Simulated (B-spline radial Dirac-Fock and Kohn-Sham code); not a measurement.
# Core and valence levels of Ra⁶⁰⁺

System: the Ra⁶⁰⁺ ion in the configuration 1s2 2s2 2p6 3s2 3p6 3d10; nuclear rms radius 5.7211 fm (A = 226).

Method: relaxed Dirac-Fock hole states (ΔSCF) with Breit and QED corrections and a finite nucleus. Computed with a radial finite-basis atomic code. Electron correlation is not included. Energies are counted from the vacuum level.

All terms are in eV, carry their sign (relaxation lowers the binding energy) and add up to the binding energy; ⟨r⟩ is the mean radius of the orbital in the initial state.

```tsv
subshell	−ε (Koopmans)	relaxation	Gaunt	retardation	QED	binding energy	⟨r⟩ (bohr)
K (1s)	108357.9	-56.05	-450.95	42.41	-219.11	107674.2	0.015
L1 (2s)	23004.6	-19.91	-54.97	4.20	-35.57	22898.3	0.060
L2 (2p1/2)	22276.2	-24.53	-92.60	9.14	-2.28	22165.9	0.049
L3 (2p3/2)	19178.1	-20.10	-60.42	13.94	-4.61	19106.9	0.059
M1 (3s)	8287.7	-3.03	-12.50	1.06	-8.84	8264.4	0.154
M2 (3p1/2)	7968.6	-3.77	-20.34	1.83	-0.94	7945.4	0.145
M3 (3p3/2)	7220.3	-2.83	-13.19	3.15	-1.40	7206.0	0.160
M4 (3d3/2)	6730.9	-4.27	-9.99	1.09	0.44	6718.2	0.138
M5 (3d5/2)	6574.5	-3.81	-7.37	1.18	0.05	6564.5	0.143
```

For the deepest level, K (1s), the Breit terms make up -0.379 % of the binding energy, QED -0.203 % and orbital relaxation -0.052 %.

Spin-orbit splittings: 2p 3059.1 eV, 3p 739.4 eV, 3d 153.7 eV.

Going to the tabulated ground configuration of the next ion removes an electron from M5 (3d5/2), computed at 6564.5 eV. NIST lists 6565 ± 10 eV as the ionisation energy of this species (theoretical), +0.51 eV from the computed value, within the stated uncertainty.
